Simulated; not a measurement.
The numbers below are computed, except where a source is named.
Fr I, configuration [Rn] 7s1. Code: a radial shooting solver on a logarithmic mesh with Libxc functionals. Model: Dirac Kohn-Sham, PBE, spin-unpolarised, spherical densities, point nucleus.

Unscreened Slater integrals over Kohn-Sham orbitals (eV). Large and small components are both included.

integral,value
"F0(7s1/2,7s1/2)",4.4540
"F0(7s1/2,6p3/2)",5.5604
"G1(7s1/2,6p3/2)",0.60300
"F0(7s1/2,6p1/2)",5.6315
"G1(7s1/2,6p1/2)",0.34993
"F0(7s1/2,6s1/2)",5.6983
"G0(7s1/2,6s1/2)",0.18496
"F0(6p3/2,6p3/2)",10.438
"F2(6p3/2,6p3/2)",5.6389
"F0(6p3/2,6p1/2)",11.094
"G2(6p3/2,6p1/2)",5.7413
"F0(6p3/2,6s1/2)",11.721
"G1(6p3/2,6s1/2)",6.8262
"F0(6p1/2,6p1/2)",11.935
"F0(6p1/2,6s1/2)",12.772
"G1(6p1/2,6s1/2)",8.6027
"F0(6s1/2,6s1/2)",13.862

Timing: the run behind this needed 0.27 s on one thread (processor not recorded).
